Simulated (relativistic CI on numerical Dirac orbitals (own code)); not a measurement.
**One change at a time: Ts³⁹⁺**

Base calculation: Dirac-Coulomb-Breit CI, separate exchange-only KLI orbitals for each configuration, QED by a radiative potential, unscaled Slater integrals.

CI space (outside the closed core [Kr] 4d10 4f14): 5s2 5p6 5d10, 5s2 5p6 5d9 5f, 5s2 5p6 5d9 6s, 5s2 5p6 5d9 5g, 5s2 5p5 5d10 5f, 5s2 5p6 5d9 6p, 5s2 5p5 5d10 5g, 5s 5p6 5d10 5f. Double excitations out of closed p, d and f shells are left out; levels of such configurations are missing from the list, as are those of other unlisted configurations, and high levels can miss mixing partners.

Variants: (1) P86 correlation estimate; (2) QED terms removed. Shifts of the energy above 5s2 5p6 5d10 1S_0, in cm⁻¹, for the lowest level and the first level of each name with at least 55 % of one term (blank where a level changes its place among those of its configuration and J or its character, or is not in the variant):

```
               Level     Base   Δ(1)   Δ(2)
   5s2 5p6 5d10 1S_0        0      0      0
5s2 5p6 5d9 5f 3P°_0  1764227  +1434   +926
5s2 5p6 5d9 5f 3P°_1  1789981  +1435   +905
5s2 5p6 5d9 5f 3F°_3  1841937  +1436   +918
5s2 5p6 5d9 5f 3H°_6  1903942  +1435   +586
5s2 5p6 5d9 5f 3F°_4  1940896  +1435   +585
5s2 5p6 5d9 5f 3G°_5  1954505  +1435   +584
5s2 5p6 5d9 5f 3D°_1  2034328  +1439   +523
5s2 5p6 5d9 5f 3H°_4  2200473  +1435   +312
 5s2 5p6 5d9 6s 3D_3  2210204  +9452  -8544
 5s2 5p6 5d9 6s 1D_2  2224580  +9450  -8541
5s2 5p6 5d9 5f 3G°_3  2254619  +1435   +308
5s2 5p6 5d9 5f 1P°_1  2515918  +1529   +361
 5s2 5p6 5d9 6s 3D_1  2604121  +9451  -9161
```

At this charge energies of transitions that change n are usually good to better than 1 %, and those within a shell (Δn = 0) to a few per cent.

Ionisation energy from the two ground configurations alone: base 1483.23 eV; P86 correlation estimate 1485.47 eV.

LS names give the leading component of a level, which can be under half, so a name can repeat, a term be missing and a line seem to break the LS rules.

Run times: 3 timed runs behind this took 0.87 to 1.1 s of wall time each, on one thread of Arm Neoverse N1. The hosts were shared, so the times are rough.
